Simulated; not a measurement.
**Reading a saddle point**

A first-order saddle point of Si$_{2}$H$_{7}$O$_{2}$F$_{3}$, closed shell, PBE0-D4/def2-TZVP, with one imaginary mode of 649i cm⁻¹:

Si1  (-0.855, 0.404, -0.539)
Si2  (1.326, -0.854, -0.698)
F3  (-1.194, -0.775, -1.614)
F4  (-2.002, -0.017, 0.529)
O5  (-1.158, 1.629, -1.572)
H6  (0.047, 0.514, 1.943)
F7  (-0.148, 1.481, 0.641)
H8  (0.334, -0.674, 0.975)
O9  (0.129, -0.470, 2.104)
H10  (2.510, -0.679, 0.196)
H11  (1.198, -2.279, -1.081)
H12  (1.568, -0.010, -1.901)
H13  (-0.967, 2.497, -1.212)
H14  (-0.787, -0.769, 2.230)
(Å)

Program: an electronic-structure code. Basis: def2-TZVPP and def2-QZVPP. Cores are frozen in the correlated methods. Extrapolation: Hartree–Fock as exp(−7.88 √X), correlation as X^−2.97.

Question: Which contacts change along the imaginary mode, and what lies on either side? (Judge from chemistry; the calculation decides.)

Answer: By the calculation: The step is Si₂H₄OF₂ ([OH][Si]([F])([F])[SiH3]) + H₂O + HF → SiHOF₃ ([OH][Si]([F])([F])[F]) + SiH₄ + H₂O, with the molecules in contact on both sides. Shortening one way: Si1–F7, Si2–H8, H6–O9; lengthening the same way: Si1–Si2, H6–F7, H8–O9.
```csv
pair,one side (Å),saddle (Å),other side (Å)
Si1–F7,3.58,1.75,1.58
Si2–H8,5.53,1.95,1.49
H6–O9,1.53,1.00,0.96
Si1–Si2,2.33,2.52,4.29
H6–F7,0.97,1.63,3.35
H8–O9,0.96,1.17,3.05
```

Question: Which side is lower, and how far does the saddle lie above each? (Judge from chemistry; the value comes from the calculation.)

Answer: By the calculation: The side with Si1–F7, Si2–H8, H6–O9 short is lower by 98.8 kJ/mol; the saddle lies 275.5 kJ/mol above it and 176.7 kJ/mol above the other (CCSD(T) at an estimated basis limit (MP2 extrapolated from triple and quadruple zeta, plus CCSD(T) − MP2 in triple zeta); electronic energies).

T1 diagnostic: at most 0.013.

Labels in which every atom is bracketed show which atoms are joined, not bond orders.

For scale, one of the runs: CCSD(T)/def2-TZVPP, 337 basis functions, launched by `dft run in.yaml --threads 4 --pin off --events-out ev --progress --plain --max-ram 66560MiB --backend cuda --devices 0, --max-vram 37GiB`. Hardware: 4 CPU threads of an AMD EPYC 7R13 and a share of one NVIDIA H100, shared host. Wall time 17 s; peak host memory 0.84 GiB.
